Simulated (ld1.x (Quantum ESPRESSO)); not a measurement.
lawrencium (Lr): RRKJ pseudisation with LDA (PZ), scalar-relativistic reference atom.

| Item | Value |
| --- | --- |
| Element | Lr |
| Generator | ld1.x (Quantum ESPRESSO) 7.5 |
| Type | norm-conserving RRKJ (Kleinman–Bylander form) |
| Functional | LDA (PZ) |
| Relativity | scalar-relativistic |
| Frozen core | [Xe] 4f14 5d10 |
| Valence charge | 25 |
| Reference configuration | 5f14 6s2 6p6 6d0 7s2 7p0 (charge +1) |
| Partial waves | 6p (bound): rc 2.20 bohr; 6d (bound, empty): rc 2.15 bohr; 5f (bound): rc 0.75 bohr; 6s (bound): rc 1.90 bohr |
| Local potential | the s channel |
| Core correction | Bessel-smoothed model core inside 0.50 bohr |

Occupied shells without a wave of their own: 7s. They enter only through the test configuration that unscreens the potential, and ld1.x also counts them in the model core charge.

All-electron outer shells of the reference configuration (LDA (PZ), scalar-relativistic, ld1.x):

```csv
shell,level (eV),outermost node (bohr),outermost maximum (bohr)
5p,-327.27,0.34,0.58
5d,-166.03,0.36,0.64
6s,-79.44,0.62,1.07
6p,-38.05,0.72,1.32
5f,-19.91,0.35,0.76
7s,-11.78,1.39,2.76
6d,-8.34,0.86,1.99
7p,-6.08,1.82,3.87
```

Calculated quality:

```json
{"Cutoffs needed": "over 300 Ry and over 300 Ry (the cutoffs (Ry, on a coarse ladder) from which the occupation-weighted sum of valence levels, in a spherical-Bessel basis at the reference potential, stays within 10 and 1 mRy of its value at 400 Ry)", "Ghost test": "no extra level below or beside the all-electron valence levels (p, d, f, s tested) (spherical-Bessel basis up to 400 Ry, 20 bohr box)", "Configuration tests": "5 of 9 tests not solved or not reliable; not counted: 5f14 6s2 6p6 6d0 7s2 7p1 (spin-polarised) (solver errors, printed error -6237 eV); 5f14 6s2 6p6 6d1 7s1 7p1 (solver errors, printed error -6186 eV); 5f14 6s2 6p6 6d0 7s2 7p1 (solver errors, printed error -6175 eV); 2 more"}
```

The potential misses its own reference levels by up to 2.7 eV, so it is not fit for use. ld1.x takes every shell without a wave as core, so the model core holds the 7s electrons as well and exchange and correlation see them twice. This cancels in the reference configuration, but the file is broken for other ones, and its errors say nothing about a proper core correction.

Generation and tests took about 4.7 s on one core of a shared server CPU.
